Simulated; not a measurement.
Reactions of `BC(C)B[SiH3]`.

Gas-phase electronic energies from the program, PBE0-D4/def2-TZVP geometries. CCSD(T)/CBS adds triple-zeta CCSD(T) − MP2 to the extrapolated MP2 energy (def2 sets, frozen cores). This one scheme is used for every species. def2 core potentials past Kr. For Ge, In, Se outer-core shells are correlated without core-valence functions, which leaves a few kJ/mol of doubt a bond. Scalar relativity is left out up to krypton. Each species was taken in one conformer, which may not be the lowest. Close contacts that the SMILES don't draw, and that count in the energies: Cl···B 2.13 Å in `BC(C)Cl`; O···B 1.76 Å in `BC(C)CO`.

```
                                                                          reaction  CCSD/CBS(def2) (kJ/mol)  CCSD(T)/CBS(def2) (kJ/mol)
                         `BC(C)B[SiH3]` + `BN[SiH3]` → `[SiH3]BN[SiH3]` + `BC(B)C`                        6                           6
`BC(C)B[SiH3]` + `[CH3][Al]([CH3])[Cl]` → `[CH3][Al]([CH3])[BH][SiH3]` + `BC(C)Cl`                      266                         261
                 `BC(C)B[SiH3]` + `C[CH2][InH2]` → `[SiH3]B[CH2][InH2]` + `BC(C)C`                      -62                         -68
                                              `BC(C)B[SiH3]` → `BC(B)C` + `[SiH2]`                      215                         221
   `BC(C)B[SiH3]` + `B[CH]([SiH3])[GeH3]` → `BC([SiH3])B[SiH3]` + `B[CH](C)[GeH3]`                      -14                         -18
                           `BC(C)B[SiH3]` + `C[Se]CO` → `C[Se]B[SiH3]` + `BC(C)CO`                      -86                         -91
                                                   `BC(C)B[SiH3]` → `BB(C)C[SiH3]`                      -57                         -55
                             `BC(C)B[SiH3]` + `CB(C)O` → `CB(C)O[SiH3]` + `BC(B)C`                     -100                         -96
                       `BC(C)B[SiH3]` + `C[SiH2]Cl` → `C[SiH2]B[SiH3]` + `BC(C)Cl`                      185                         180
                         `BC(C)B[SiH3]` + `BOC(F)Cl` → `BOC(F)B[SiH3]` + `BC(C)Cl`                       26                          24
```

Largest T1 diagnostic: 0.014, for `BOC(F)B[SiH3]`.

Wall-clock times of runs on species here (3 to 15 atoms): PBE0-D4/def2-TZVP relaxation (24 runs), 1.3 s to 5 min each; PBE0-D4/def2-TZVP vibrational analysis (13 runs), 0.9 s to 5.7 min each. They ran on 2 to 4 threads of various AMD EPYC, Arm Neoverse and Intel Xeon processors (where recorded). Some hosts were shared, and the program was a development build.
